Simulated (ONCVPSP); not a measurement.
## Cutoff test, thulium, ONCV

- Element: thulium (Tm)
- Generator: ONCVPSP 4.0.1
- Type: optimised norm-conserving Vanderbilt (ONCV)
- Functional: PBE
- Relativity: fully relativistic
- Frozen core: [Kr] 4d10
- Valence charge: 23
- Reference configuration: 4f13 5s2 5p6 6s1.75 6p0.25
- Partial waves: 5s+6s: rc 1.80 bohr, ncon 4, nbas 7, qcut 7.4 1/bohr, 2 projectors; 5p+6p: rc 2.85 bohr, ncon 5, nbas 8, qcut 4.3 1/bohr, 3 projectors, debl 1.9 Ha; d scattering state at 0.03 Ha: rc 2.75 bohr, ncon 5, nbas 9, qcut 3.3 1/bohr, 2 projectors, debl 1.6 Ha; 4f: rc 0.85 bohr, ncon 4, nbas 9, qcut 21.2 1/bohr, 2 projectors, debl 3.9 Ha
- Local potential: polynomial inside 0.60 bohr (lpopt 3, dvloc0 0 Ha)
- Core correction: none

Open shells are filled in proportion to 2j + 1.

In the d channel the program set the typed energies aside and used 0.050, 1.650 Ha (j = l + 1/2; the other j can differ).

**Question.** For each optimised wave give the share of its norm inside rc, the residual kinetic energy above qcut (Ha) and the cutoffs (Ha) for errors of 10, 1, 0.1 and 0.01 mHa per electron.

**Answer.**

```
               wave  norm inside rc  residual KE  10 mHa  1 mHa  0.1 mHa     0.01 mHa
                 5s           0.906      5.3e-07    14.1   18.4     21.5         24.2
                 6s           0.038      2.5e-07    10.0   15.7     19.9         23.2
           5p j=3/2           0.977      6.8e-05     5.9    7.5      9.3         19.4
           6p j=3/2           0.046      4.9e-06     3.5    5.7      7.4          8.9
p projector 3 j=3/2           0.182      1.7e-04     6.1    8.1      9.8         21.4
           5p j=1/2           0.988      1.8e-04     6.4    8.1     11.1         22.4
           6p j=1/2           0.068      2.5e-05     4.2    6.5      8.3         10.0
p projector 3 j=1/2           0.183      6.6e-04     6.9    8.8     11.5         18.7
d projector 1 j=5/2           0.096      1.8e-03     3.7    6.1     30.7         38.1
d projector 2 j=5/2           0.238      5.3e-02     7.2   14.5     37.3         45.5
d projector 1 j=3/2           0.447      7.8e-03     5.2   19.1     36.5         40.9
d projector 2 j=3/2           0.244      6.2e-02     7.5   15.7     39.9         46.9
           4f j=7/2           0.653      1.6e-04   158.0  182.1    647.1  not reached
f projector 2 j=7/2           0.045      1.4e-06   143.7  172.4    194.9        211.4
           4f j=5/2           0.668      7.7e-05   160.6  184.1    210.5  not reached
f projector 2 j=5/2           0.044      1.9e-06   144.9  173.8    196.2        212.7
```

The occupied waves need 184 Ha and 647 Ha for 1 and 0.1 mHa. Note: ghosts flagged at negative energy: s at -683.7 eV, p3/2 at -146.1 eV, d5/2 at -35.2 eV, p1/2 at -71.8 eV, d3/2 at -24.1 eV; no localised positive-energy state flagged. A true bound ghost makes a file unfit for plane-wave use. Tests left out (the all-electron energies of this program are off by 10 to 40 meV for near-neutral 4f atoms).

Run time: the ONCVPSP run behind this took 12 s of wall time on one thread (processor not recorded).
